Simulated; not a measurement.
C₁₂H₈ClI⁻ (relaxed from a model of dibenziodolium chloride, whose bonding it doesn't keep). Total charge -1; doublet. Geometry r2SCAN-D4/def2-SVP, that of the neutral singlet; atoms count from 1.

```xyz
22

Cl    2.462    0.845    0.987
C    -0.357    3.538    0.053
C    -1.416    2.737   -0.382
C    -1.274    1.348   -0.400
C    -0.080    0.734    0.008
C     0.967    1.561    0.451
C     0.838    2.953    0.474
I     1.509   -0.404   -2.692
C     0.686   -1.450   -1.044
C     0.782   -2.845   -1.028
C     0.233   -3.562    0.038
C    -0.413   -2.887    1.077
C    -0.503   -1.495    1.049
C     0.047   -0.748   -0.007
H    -0.457    4.627    0.069
H    -2.354    3.193   -0.711
H    -2.095    0.714   -0.746
H     1.676    3.561    0.823
H     1.283   -3.368   -1.846
H     0.312   -4.652    0.049
H    -0.845   -3.445    1.913
H    -1.000   -0.957    1.862
```

In the def2 sets I takes a core potential; there is no spin–orbit coupling. The highest occupied level of the charge -1 doublet lies above zero (up to 1.73 eV). By energy differences it is unbound by 0.38 eV (vertical, against the charge 0 singlet, at PBE0-D4/def2-TZVP) and held by the finite basis.

Q: Estimate the Mulliken populations from the PBE0/def2-TZVP orbitals of the program.

A: 
| atom | charge (e) | spin (α − β) |
| --- | --- | --- |
| Cl1 | -0.16 | 0.00 |
| C2 | -0.13 | 0.15 |
| C3 | -0.14 | -0.05 |
| C4 | -0.22 | 0.20 |
| C5 | 0.05 | 0.10 |
| C6 | 0.19 | -0.04 |
| C7 | -0.29 | 0.12 |
| I8 | -0.33 | 0.20 |
| C9 | 0.12 | 0.23 |
| C10 | -0.25 | 0.02 |
| C11 | -0.11 | 0.01 |
| C12 | -0.16 | 0.10 |
| C13 | -0.21 | -0.01 |
| C14 | 0.05 | 0.00 |
| H15 | 0.07 | -0.01 |
| H16 | 0.07 | 0.00 |
| H17 | 0.08 | -0.01 |
| H18 | 0.08 | -0.01 |
| H19 | 0.09 | 0.01 |
| H20 | 0.06 | 0.01 |
| H21 | 0.06 | 0.00 |
| H22 | 0.08 | 0.01 |
Mulliken values depend strongly on the basis.

Q: Where does the spin sit?

A: Summed by element: Cl 0.00, C 0.81, I 0.20, H -0.01, of 1 unpaired in all. Largest on single atoms: C9 0.23, C4 0.20, I8 0.20.

Q: And the Mayer bond orders between heavy atoms (over 0.3)?

A: Cl1–C6 0.93 (1.74 Å); C2–C3 1.43 (1.40 Å); C2–C7 1.27 (1.40 Å); C3–C4 1.44 (1.40 Å); C4–C5 1.26 (1.40 Å); C5–C6 1.29 (1.41 Å); C5–C14 0.81 (1.49 Å); C6–C7 1.44 (1.40 Å); I8–C9 0.72 (2.12 Å); C9–C10 1.35 (1.40 Å); C9–C14 1.34 (1.41 Å); C10–C11 1.44 (1.40 Å); C11–C12 1.34 (1.40 Å); C12–C13 1.38 (1.40 Å); C13–C14 1.41 (1.41 Å).
